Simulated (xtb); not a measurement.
The xtb input:
```
$ xtb mol.xyz --gfn 1 --uhf 1 --json

# file mol.xyz
4

Cl    -1.47561963    -1.37868741    -0.28744895
Ge     0.00218824     0.01532854     0.53081660
Cl    -0.45053478     1.95127180    -0.38783493
Cl     1.92203537    -0.60143812    -0.32390030
```

Q: What does this run give for the total energy, partial charges in atom order?

A: 
| Item | Result |
|---|---|
| total energy | -14.531741 Ha |
| partial charges in atom order | Cl1 -0.15, Ge2 0.45, Cl3 -0.15, Cl4 -0.15 |
